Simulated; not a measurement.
Steps of a relaxation of CH₇AlN₂Sn with RKS PBE0-D4/def2-TZVP.

```sh
$ dft run in.yaml --threads 2 --pin off --events-out ev --progress --plain --max-ram 32768MiB --backend cuda --devices 0, --max-vram 18GiB
```

```yaml
crystal:
  periodic: [false, false, false]
  atoms:
    - {symbol: N, position_ang: [-0.507990, -0.209152, -2.323762]}
    - {symbol: Sn, position_ang: [-1.483620, -0.969885, -0.671755]}
    - {symbol: C, position_ang: [-0.616815, 1.448549, 1.358473]}
    - {symbol: N, position_ang: [-0.279061, 0.339784, 0.835322]}
    - {symbol: Al, position_ang: [1.183414, -0.925829, 0.883185]}
    - {symbol: H, position_ang: [0.420150, 0.225578, -2.320043]}
    - {symbol: H, position_ang: [-1.048239, 0.089359, -3.140066]}
    - {symbol: H, position_ang: [0.190266, -1.980431, -0.086830]}
    - {symbol: H, position_ang: [-1.579733, 1.955353, 1.111568]}
    - {symbol: H, position_ang: [0.030253, 1.982870, 2.094665]}
    - {symbol: H, position_ang: [1.370743, -1.609444, 2.322506]}
    - {symbol: H, position_ang: [2.397532, -0.401852, -0.029263]}
basis:
  gaussian: {orbitals: def2-TZVP}
hamiltonian: {xc: pbe0, dispersion: d4}
relax: {f_tol: 0.005, max_steps: 150}
```

Positions (Å) and forces (eV/Å) along the path, 11 of 25 steps:

```xyz
12
step=1 energy=-16554.2732 eV
N    -0.508   -0.209   -2.324   -0.033    0.236   -0.028
Sn   -1.484   -0.970   -0.672    0.723    0.398   -0.189
C    -0.617    1.449    1.358    0.219   -0.585   -0.257
N    -0.279    0.340    0.835   -0.344    0.719    0.273
Al    1.183   -0.926    0.883   -0.175    0.202    0.007
H     0.420    0.226   -2.320   -0.643   -0.310    0.033
H    -1.048    0.089   -3.140    0.351   -0.187    0.546
H     0.190   -1.980   -0.087   -0.102    0.124   -0.030
H    -1.580    1.955    1.112    0.512   -0.295    0.113
H     0.030    1.983    2.095   -0.337   -0.316   -0.408
H     1.371   -1.609    2.323   -0.019    0.084   -0.176
H     2.398   -0.402   -0.029   -0.151   -0.071    0.115
12
step=6 energy=-16554.3498 eV
N    -0.501   -0.204   -2.269   -0.031   -0.019    0.052
Sn   -1.459   -0.951   -0.645    0.002   -0.009   -0.022
C    -0.617    1.429    1.329   -0.012   -0.027    0.024
N    -0.288    0.331    0.819    0.007    0.025   -0.007
Al    1.167   -0.902    0.863    0.000    0.003    0.005
H     0.442    0.151   -2.269    0.040    0.018   -0.004
H    -1.024    0.143   -3.056   -0.017    0.000   -0.026
H     0.179   -1.952   -0.110   -0.005    0.003   -0.001
H    -1.574    1.915    1.099    0.017    0.003   -0.015
H     0.028    1.964    2.037    0.003   -0.002   -0.003
H     1.357   -1.591    2.282    0.000    0.004   -0.002
H     2.368   -0.386   -0.044   -0.004    0.000   -0.001
12
step=8 energy=-16554.3223 eV rejected
N    -0.550   -0.027   -2.193   -0.514    0.285   -1.867
Sn   -1.466   -0.944   -0.644    0.010    0.000    0.095
C    -0.620    1.417    1.333    0.066    0.088   -0.040
N    -0.294    0.319    0.825   -0.018   -0.114   -0.050
Al    1.168   -0.910    0.874   -0.065   -0.033   -0.032
H     0.437    0.177   -2.291   -0.155   -0.078    0.159
H    -0.996   -0.008   -3.146    0.667   -0.125    1.623
H     0.175   -1.951   -0.105    0.056   -0.046    0.035
H    -1.559    1.926    1.082   -0.019   -0.037    0.015
H     0.030    1.940    2.043   -0.009    0.037    0.058
H     1.381   -1.594    2.290   -0.018   -0.003    0.028
H     2.370   -0.401   -0.034    0.000    0.026   -0.024
12
step=11 energy=-16554.3811 eV
N    -0.608    0.110   -2.196   -0.096   -0.082    0.019
Sn   -1.454   -0.922   -0.650   -0.065   -0.054   -0.066
C    -0.607    1.409    1.298   -0.018    0.024    0.013
N    -0.286    0.301    0.805    0.041   -0.047   -0.030
Al    1.158   -0.946    0.874    0.224   -0.042   -0.014
H     0.385    0.299   -2.220    0.028    0.017   -0.003
H    -0.935   -0.118   -3.127    0.086    0.003    0.099
H     0.185   -2.033   -0.057   -0.042    0.155   -0.058
H    -1.538    1.918    1.023   -0.006    0.030    0.010
H     0.025    1.926    2.029    0.006    0.002   -0.003
H     1.402   -1.580    2.317   -0.034    0.038   -0.045
H     2.350   -0.419   -0.062   -0.124   -0.044    0.078
12
step=12 energy=-16554.3670 eV rejected
N    -0.591    0.094   -2.149   -0.086   -0.004   -0.011
Sn   -1.530   -0.941   -0.665    0.464    0.215    0.278
C    -0.604    1.412    1.301    0.044   -0.099   -0.018
N    -0.297    0.289    0.829   -0.391   -0.020   -0.318
Al    1.138   -0.966    0.815    0.109    0.127    0.147
H     0.373    0.393   -2.075    0.001   -0.054    0.107
H    -0.764   -0.216   -3.093   -0.039    0.010   -0.100
H     0.142   -2.021   -0.077   -0.139   -0.069   -0.075
H    -1.546    1.915    1.048    0.017   -0.003    0.024
H     0.056    1.953    1.990    0.001   -0.014   -0.008
H     1.425   -1.545    2.269    0.017   -0.054   -0.025
H     2.276   -0.420   -0.161    0.004   -0.034    0.000
12
step=13 energy=-16554.3889 eV
N    -0.619    0.108   -2.174   -0.041   -0.093   -0.313
Sn   -1.484   -0.924   -0.641    0.068   -0.002   -0.007
C    -0.604    1.405    1.292    0.032    0.048    0.007
N    -0.285    0.297    0.796   -0.089    0.036    0.016
Al    1.162   -0.948    0.860    0.059   -0.019   -0.055
H     0.366    0.348   -2.144   -0.114   -0.051   -0.008
H    -0.868   -0.188   -3.117    0.129    0.128    0.327
H     0.169   -1.988   -0.095    0.010   -0.051    0.006
H    -1.534    1.918    1.021   -0.008    0.002    0.024
H     0.035    1.923    2.017    0.002    0.005   -0.007
H     1.400   -1.579    2.302   -0.019    0.010   -0.030
H     2.339   -0.425   -0.084   -0.030   -0.014    0.040
12
step=17 energy=-16554.3932 eV
N    -0.614    0.102   -2.161   -0.015    0.006    0.016
Sn   -1.488   -0.938   -0.641   -0.002    0.003    0.006
C    -0.605    1.411    1.291   -0.002    0.001    0.006
N    -0.301    0.299    0.794   -0.018   -0.015   -0.010
Al    1.154   -0.944    0.839    0.018   -0.002    0.009
H     0.368    0.341   -2.105    0.011    0.002   -0.003
H    -0.832   -0.188   -3.104    0.000   -0.002   -0.026
H     0.167   -2.003   -0.100    0.001    0.011    0.007
H    -1.546    1.921    1.050    0.010   -0.001    0.000
H     0.056    1.934    1.992   -0.001   -0.002   -0.005
H     1.389   -1.574    2.279   -0.002    0.000    0.002
H     2.328   -0.416   -0.099   -0.002   -0.001   -0.001
12
step=18 energy=-16554.3934 eV
N    -0.618    0.105   -2.165   -0.005   -0.004    0.007
Sn   -1.487   -0.939   -0.642    0.001   -0.002   -0.001
C    -0.604    1.409    1.289    0.002    0.002    0.000
N    -0.302    0.296    0.794   -0.005    0.000   -0.006
Al    1.156   -0.945    0.844    0.000   -0.002    0.002
H     0.363    0.344   -2.110    0.002    0.002   -0.003
H    -0.836   -0.187   -3.107    0.002    0.003    0.000
H     0.171   -2.001   -0.099    0.002   -0.001   -0.001
H    -1.542    1.922    1.046    0.000    0.002    0.001
H     0.057    1.931    1.991    0.001    0.001    0.001
H     1.388   -1.575    2.285   -0.002    0.000    0.001
H     2.330   -0.414   -0.092    0.002    0.001   -0.001
12
step=22 energy=-16554.3935 eV
N    -0.630    0.108   -2.160    0.008   -0.001   -0.007
Sn   -1.484   -0.952   -0.640    0.003   -0.001   -0.004
C    -0.599    1.408    1.279    0.005    0.004    0.002
N    -0.302    0.289    0.794    0.003   -0.002    0.000
Al    1.159   -0.949    0.850    0.002    0.003   -0.002
H     0.348    0.360   -2.106   -0.008    0.000    0.000
H    -0.847   -0.178   -3.105   -0.002    0.000    0.010
H     0.185   -2.004   -0.105   -0.003    0.002   -0.002
H    -1.535    1.923    1.032   -0.003   -0.002   -0.001
H     0.065    1.933    1.976   -0.001    0.000    0.000
H     1.376   -1.583    2.292    0.000   -0.001   -0.001
H     2.342   -0.411   -0.071   -0.004   -0.002    0.004
12
step=23 energy=-16554.3935 eV
N    -0.632    0.110   -2.160   -0.008   -0.005   -0.003
Sn   -1.482   -0.953   -0.640    0.004    0.004    0.003
C    -0.599    1.408    1.278   -0.002    0.002    0.000
N    -0.300    0.289    0.794    0.001   -0.004    0.003
Al    1.160   -0.949    0.852   -0.003    0.001   -0.003
H     0.347    0.362   -2.110    0.003    0.000    0.001
H    -0.853   -0.177   -3.104    0.002    0.002   -0.001
H     0.187   -2.003   -0.107    0.001    0.000    0.000
H    -1.535    1.922    1.028    0.002    0.001    0.002
H     0.064    1.935    1.975   -0.002   -0.001   -0.002
H     1.374   -1.587    2.293    0.000    0.000    0.000
H     2.345   -0.411   -0.066    0.001    0.000    0.002
12
step=25 energy=-16554.3935 eV
N    -0.638    0.110   -2.160    0.000    0.001   -0.003
Sn   -1.480   -0.957   -0.638    0.003    0.000   -0.001
C    -0.596    1.408    1.274   -0.001   -0.001   -0.002
N    -0.300    0.287    0.794    0.003    0.001    0.003
Al    1.161   -0.951    0.855   -0.001    0.000    0.000
H     0.339    0.367   -2.112   -0.002   -0.001    0.001
H    -0.859   -0.176   -3.104    0.000    0.000    0.001
H     0.195   -2.002   -0.113    0.000    0.000    0.001
H    -1.532    1.923    1.023    0.000    0.000    0.001
H     0.067    1.936    1.970   -0.001   -0.001   -0.001
H     1.366   -1.593    2.295    0.000    0.000    0.000
H     2.353   -0.408   -0.052   -0.001   -0.001    0.000
```

Run time 46 s (2 threads of an AMD EPYC 7R13 on a shared host and a share of an NVIDIA H100 80 GB); peak host memory 0.89 GiB.
